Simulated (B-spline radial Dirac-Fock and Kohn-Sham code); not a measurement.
Ra 5d5/2: cross section and angular parameters

System: the Ra atom, configuration [Rn] 7s2; threshold 68.00 eV (tabulated edge). Method: Dirac-Hartree-Slater photoionisation with a Latter tail; cross sections with all multipoles, angular parameters from the dipole term and its interference with E2. Computed with an atomic code on a B-spline grid.

For linearly polarised light dσ/dΩ = σ/(4π) [1 + β P₂(cos θ) + (δ + γ cos²θ) sin θ cos φ], with θ from the polarisation vector and φ the angle between the beam and the projection of the electron momentum on the plane normal to the polarisation.

| hν (eV) | σ (kb) | β | γ | δ |
| --- | --- | --- | --- | --- |
| 80 | 9910 | 0.339 | -0.007 | -0.003 |
| 118 | 1760 | 1.680 | -0.142 | 0.005 |
| 129 | 1150 | 1.857 | -0.124 | 0.013 |
| 137 | 866 | 1.934 | -0.072 | 0.016 |
| 197 | 180 | 0.902 | 0.601 | -0.073 |
| 237 | 126 | -0.293 | 0.306 | -0.057 |
| 285 | 121 | -0.603 | -0.040 | 0.019 |
| 300 | 123 | -0.557 | -0.075 | 0.036 |
| 400 | 131 | -0.007 | 0.029 | 0.070 |
| 437 | 130 | 0.165 | 0.091 | 0.067 |
| 568 | 118 | 0.587 | 0.218 | 0.044 |
| 593 | 115 | 0.643 | 0.228 | 0.040 |
| 798 | 88.2 | 0.957 | 0.208 | 0.016 |
| 814 | 86.3 | 0.973 | 0.203 | 0.015 |
| 839 | 83.4 | 0.998 | 0.194 | 0.013 |
| 879 | 79.0 | 1.034 | 0.179 | 0.010 |
| 1486.9 | 37.1 | 1.307 | -0.009 | 0.002 |
| 2000 | ? | ? | ? | ? |
| 2500 | 14.0 | 1.401 | -0.007 | 0.016 |
| 2810 | 10.9 | 1.406 | 0.035 | 0.021 |
| 3070 | 8.99 | 1.405 | 0.077 | 0.025 |
| 3450 | 6.90 | 1.401 | 0.147 | 0.031 |
| 3620 | 6.17 | 1.397 | 0.180 | 0.034 |
| 4310 | 4.05 | 1.379 | 0.319 | 0.045 |
| 5414.7 | 2.26 | 1.340 | 0.544 | 0.063 |
| 6000 | 1.72 | 1.318 | 0.658 | 0.073 |
| 9251.7 | 0.501 | 1.199 | 1.200 | 0.130 |
| 10300 | 0.362 | 1.164 | 1.343 | 0.149 |

**Question.** Give the values at 2000 eV.

**Answer.** σ = 21.8 kb, β = 1.377, γ = -0.043, δ = 0.008.
